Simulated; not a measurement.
**Molecular dynamics of CH₄NSe, charge -1**

Input:

```yaml
crystal:
  periodic: [false, false, false]
  atoms:
    - { symbol: "N", position_ang: [-0.353914, 0.185801, -0.706183] }
    - { symbol: C, position_ang: [0.782298, 0.465827, 0.9127] }
    - { symbol: Se, position_ang: [1.090398, -1.412313, 1.236234] }
    - { symbol: H, position_ang: [-0.881917, 0.881178, -1.246979] }
    - { symbol: H, position_ang: [-0.920629, -0.632698, -0.4609] }
    - { symbol: H, position_ang: [-0.139348, 0.688489, 1.519199] }
    - { symbol: H, position_ang: [0.423121, -0.176284, -1.254072] }
total_charge: -1
basis:
  gaussian: { orbitals: def2-SVP }
hamiltonian:
  xc: pbe0
  dispersion: d4
md:
  timestep: 0.5
  n_steps: 200
  ensemble: nve
  temperature: 300.0
  initial_velocities: maxwell_boltzmann
  seed: 7787
```

Command:

```bash
$ dft run input.yaml --threads 1 --pin off --max-ram 2048MiB --backend cpu --events-out ev --progress --plain --runs-dir out
```

It starts at the highest image of a converged band. Of that band: The profile has 2 maxima (images 2, 7) with wells between them (image 4): this band takes more than one step, which may be the mechanism or a detour left from its start path. Neighbouring images differ by up to 2.4 eV, so the band resolves the path poorly. A vibrational analysis at the climbing image gives one clearly imaginary mode, 335i cm⁻¹: a first-order saddle point.

Output, in part (step lines, the closing report, with atoms numbered from 0):

```
md step     0: t =     0.00 fs  T =   300.0 K  F+E_penalty+E_count = -67918.20322785 eV  E_kin = 0.193890 eV  conserved = -67918.00933785 eV  (26 SCF iters)
md step     1: t =     0.50 fs  T =   295.3 K  F+E_penalty+E_count = -67918.20015889 eV  E_kin = 0.190870 eV  conserved = -67918.00928847 eV  (28 SCF iters)
md step     2: t =     1.00 fs  T =   282.8 K  F+E_penalty+E_count = -67918.19186980 eV  E_kin = 0.182750 eV  conserved = -67918.00912004 eV  (28 SCF iters)
md step     3: t =     1.50 fs  T =   266.4 K  F+E_penalty+E_count = -67918.18104446 eV  E_kin = 0.172148 eV  conserved = -67918.00889666 eV  (26 SCF iters)
md step     4: t =     2.00 fs  T =   251.4 K  F+E_penalty+E_count = -67918.17118702 eV  E_kin = 0.162472 eV  conserved = -67918.00871499 eV  (26 SCF iters)
md step     5: t =     2.50 fs  T =   242.1 K  F+E_penalty+E_count = -67918.16514122 eV  E_kin = 0.156489 eV  conserved = -67918.00865252 eV  (26 SCF iters)
md step     6: t =     3.00 fs  T =   240.1 K  F+E_penalty+E_count = -67918.16389283 eV  E_kin = 0.155167 eV  conserved = -67918.00872614 eV  (26 SCF iters)
md step     7: t =     3.50 fs  T =   243.6 K  F+E_penalty+E_count = -67918.16631267 eV  E_kin = 0.157429 eV  conserved = -67918.00888358 eV  (26 SCF iters)
[... lines left out ...]
Total energy: -67918.58569699 eV, -2495.9619874935 hartree
Atom 0 at    -1.309577     0.631854    -1.905984 Å, force     1.049663     0.259118     0.469692 eV/Å
Atom 1 at     1.399391     0.294963     1.520985 Å, force     0.458361     0.558965     0.869797 eV/Å
Atom 2 at     1.181421    -1.490348     1.374068 Å, force    -0.189182    -0.701700    -0.175830 eV/Å
Atom 3 at    -1.037028     1.306169    -1.175805 Å, force    -0.115331    -0.386402    -0.512125 eV/Å
Atom 4 at    -1.917036    -0.042560    -1.481521 Å, force    -0.373100    -0.412188     0.279284 eV/Å
Atom 5 at     2.006186     0.374031     2.514930 Å, force    -0.373509     0.190790    -0.696782 eV/Å
Atom 6 at    -1.775385     1.074292    -2.674725 Å, force    -0.456902     0.491417    -0.234034 eV/Å
Dipole moment:    -0.666925    -0.159664    -0.321983 e Å
```

The steps, from the saved trajectory:

| time (fs) | T (K) | potential energy less start (eV) | conserved less start (meV/atom) |
| --- | --- | --- | --- |
| 0.0 | 300 | 0.000 | 0.00 |
| 3.0 | 240 | 0.039 | 0.09 |
| 6.0 | 239 | 0.040 | 0.05 |
| 9.0 | 233 | 0.044 | 0.05 |
| 12.0 | 246 | 0.035 | 0.07 |
| 15.0 | 265 | 0.023 | 0.07 |
| 18.0 | 336 | -0.023 | 0.03 |
| 21.0 | 365 | -0.041 | 0.10 |
| 24.0 | 459 | -0.102 | 0.03 |
| 27.0 | 522 | -0.143 | 0.07 |
| 30.0 | 655 | -0.229 | 0.06 |
| 33.0 | 783 | -0.312 | 0.05 |
| 36.0 | 920 | -0.401 | 0.04 |
| 39.0 | 1060 | -0.490 | 0.08 |
| 42.0 | 1251 | -0.615 | 0.01 |
| 45.0 | 1332 | -0.667 | 0.06 |
| 48.0 | 1425 | -0.727 | 0.05 |
| 51.0 | 1482 | -0.764 | 0.02 |
| 54.0 | 1469 | -0.755 | 0.05 |
| 57.0 | 1462 | -0.751 | 0.06 |
| 60.0 | 1514 | -0.784 | 0.03 |
| 63.0 | 1530 | -0.794 | 0.07 |
| 66.0 | 1542 | -0.803 | 0.02 |
| 69.0 | 1508 | -0.780 | 0.05 |
| 72.0 | 1466 | -0.753 | 0.07 |
| 75.0 | 1418 | -0.722 | 0.04 |
| 78.0 | 1416 | -0.721 | 0.03 |
| 81.0 | 1356 | -0.682 | 0.08 |
| 84.0 | 1315 | -0.656 | 0.01 |
| 87.0 | 1201 | -0.581 | 0.08 |
| 90.0 | 1168 | -0.561 | 0.03 |
| 93.0 | 1065 | -0.494 | 0.05 |
| 96.0 | 972 | -0.434 | 0.07 |
| 99.0 | 921 | -0.401 | 0.04 |

All steps were run. The conserved energy stayed within 0.1 meV per atom of its start (net change 0.083 meV per atom), so the integration is sound. The system heated up, since it started high on the potential surface and ran downhill. A run of 0.1 ps of so small a system gives no equilibrium averages. The orbitals stay closed-shell, which can raise the energy where a bond breaks towards radicals; this wasn't checked here. Limits of this set-up: an anion without diffuse functions, the dipole of an ion depends on the origin.

The step under study would form N1–H7 and break C2–H7. These pairs go: N1–H7 1.02 → 1.00 Å, C2–H7 2.29 → 5.32 Å. In the last frame they stand as after the step (other bonds may differ from the relaxed reactants and products). It ends as CHSe + H3N (total charge -1). Pairs count as bonded within 1.25 times the sum of covalent radii (0.12 Å more for H–H).

Last frame:

```xyz
7
Properties=species:S:1:pos:R:3
N -1.310 0.632 -1.906
C 1.399 0.295 1.521
Se 1.181 -1.490 1.374
H -1.037 1.306 -1.176
H -1.917 -0.043 -1.482
H 2.006 0.374 2.515
H -1.775 1.074 -2.675
```

Time of the run: 4.9 min on 1 thread of Intel(R) Xeon(R) 6975P-C (Granite Rapids), on a shared host, peak memory 0.2 GiB.
